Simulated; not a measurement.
Species: Ac+. Configuration: [Rn] 5f2 (not the ground configuration). All-electron calculation, Dirac Kohn-Sham, PBE, spin-unpolarised, spherical densities, finite nucleus; open shells are shared between the two j in proportion to 2j + 1; Fermi nuclear charge, rms radius 5.6697 fm. Program: a radial shooting solver on a logarithmic mesh with Libxc functionals.

Normalised radial functions P(r) = r R(r) (large component), r in bohr:

| r | 5d3/2 | 5f5/2 |
|---|---|---|
| 0.0007797 | 0.0000 | 0.0000 |
| 0.000915 | 0.0000 | 0.0000 |
| 0.001082 | 0.0001 | 0.0000 |
| 0.00127 | 0.0001 | 0.0000 |
| 0.001491 | 0.0001 | 0.0000 |
| 0.001749 | 0.0002 | 0.0000 |
| 0.002053 | 0.0003 | 0.0000 |
| 0.002409 | 0.0004 | 0.0000 |
| 0.002827 | 0.0006 | 0.0000 |
| 0.003344 | 0.0008 | 0.0000 |
| 0.003924 | 0.0012 | 0.0000 |
| 0.004605 | 0.0017 | 0.0000 |
| 0.005404 | 0.0025 | 0.0000 |
| 0.006342 | 0.0037 | 0.0000 |
| 0.007442 | 0.0054 | 0.0000 |
| 0.008734 | 0.0080 | 0.0000 |
| 0.01033 | 0.0119 | 0.0001 |
| 0.01212 | 0.0173 | 0.0001 |
| 0.01423 | 0.0251 | 0.0002 |
| 0.0167 | 0.0362 | 0.0004 |
| 0.01959 | 0.0516 | 0.0007 |
| 0.02299 | 0.0728 | 0.0012 |
| 0.02698 | 0.1012 | 0.0021 |
| 0.03192 | 0.1404 | 0.0037 |
| 0.03746 | 0.1873 | 0.0061 |
| 0.04396 | 0.2434 | 0.0100 |
| 0.05158 | 0.3058 | 0.0160 |
| 0.06053 | 0.3687 | 0.0252 |
| 0.07104 | 0.4219 | 0.0387 |
| 0.08336 | 0.4511 | 0.0577 |
| 0.09861 | 0.4364 | 0.0848 |
| 0.1157 | 0.3618 | 0.1177 |
| 0.1358 | 0.2179 | 0.1566 |
| 0.1594 | 0.0101 | 0.1982 |
| 0.187 | -0.2345 | 0.2369 |
| 0.2195 | -0.4661 | 0.2645 |
| 0.2575 | -0.6205 | 0.2713 |
| 0.3047 | -0.6333 | 0.2463 |
| 0.3575 | -0.4694 | 0.1859 |
| 0.4195 | -0.1471 | 0.0898 |
| 0.4923 | 0.2714 | -0.0354 |
| 0.5778 | 0.6923 | -0.1775 |
| 0.678 | 1.0183 | -0.3200 |
| 0.7957 | 1.1799 | -0.4455 |
| 0.9412 | 1.1542 | -0.5439 |
| 1.105 | 0.9825 | -0.5989 |
| 1.296 | 0.7380 | -0.6176 |
| 1.521 | 0.4908 | -0.6066 |
| 1.785 | 0.2878 | -0.5738 |
| 2.095 | 0.1473 | -0.5265 |
| 2.458 | 0.0649 | -0.4718 |
| 2.908 | 0.0229 | -0.4124 |
| 3.412 | 0.0070 | -0.3586 |
| 4.005 | 0.0017 | -0.3094 |
| 4.699 | 0.0003 | -0.2639 |
| 5.515 | 0.0000 | -0.2211 |
| 6.472 | 0.0000 | -0.1796 |
| 7.595 | 0.0000 | -0.1388 |
| 8.984 | 0.0000 | -0.0984 |
| 10.54 | 0.0000 | -0.0647 |
| 12.37 | 0.0000 | -0.0377 |
| 14.52 | 0.0000 | -0.0190 |

5d3/2: eigenvalue -84.115 eV, 2 radial nodes at r = 0.160, 0.445 bohr, <r> = 0.948 bohr, 90 % of the charge inside 1.39 bohr. 5f5/2: eigenvalue -2.837 eV, 1 radial node at r = 0.472 bohr, <r> = 2.83 bohr, 90 % of the charge inside 5.58 bohr.

The calculation behind this took 0.27 s of wall time on one thread (processor not recorded).
